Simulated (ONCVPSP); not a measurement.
# polonium, ONCV: configuration errors across variants

ONCVPSP 4.0.1 input, shortened (lines: element, Z, core and valence counts, functional; n l f; lmax; l rc ep ncon nbas qcut; lloc lpopt rc5 dvloc0; l nproj debl; icmod fcfact rcfact), PBE, fully relativistic:

```
  Po 84.00   10    5        4      upf
    1    0    2.00
    2    0    2.00
    2    1    6.00
    3    0    2.00
    3    1    6.00
    3    2   10.00
    4    0    2.00
    4    1    6.00
    4    2   10.00
    4    3   14.00
    5    0    2.00
    5    1    6.00
    5    2   10.00
    6    0    1.75
    6    1    4.25
    2
    0    1.40    0.00    4    8    9.20
    1    1.55    0.00    4    7    8.30
    2    1.20    0.00    5    9    9.00
    4    5    1.10    2.00
    0    2    3.30
    1    3    3.20
    2    2    4.00
    3    4.75    1.60
```

Open shells are filled in proportion to 2j + 1.

All-electron excitation energies from the reference (eV): (1) 5s2 5p6 5d10 6s2 6p4 -2.763; (2) 5s2 5p6 5d10 6s2 6p3 6.624; (3) 5s2 5p6 5d10 6s2 6p2 23.821; (4) 5s2 5p6 5d10 6s2 6p0 84.453.

Errors AE − PS in meV (a dash: test not solved or not reliable):

| change | (1) | (2) | (3) | (4) | bound ghosts | GHOST(+) flags above zero |
| --- | --- | --- | --- | --- | --- | --- |
| base | -0.1 | +0.2 | +0.1 | -8.4 | none | s |
| s: qcut 11.1 | -0.1 | +0.2 | -0.2 | -10 | none | s |
| d: qcut 11.9 | -0.1 | +0.2 | +0.1 | -8.8 | none | s |
| core correction Teter function, fcfact 4.75, rcfact 2.06 | -0.5 | -1.1 | -8.5 | -119 | none | s |

Q: Give the same row for: core correction Teter function, fcfact 2.75, rcfact 1.3.

A: -0.1, +0.3, +0.4, -3.9; bound ghosts: none; GHOST(+) flags above zero: s.

Run times: 5 timed runs behind this needed 7.6 to 8.2 s of wall time each (median 8.2 s), on one thread (processor not recorded).
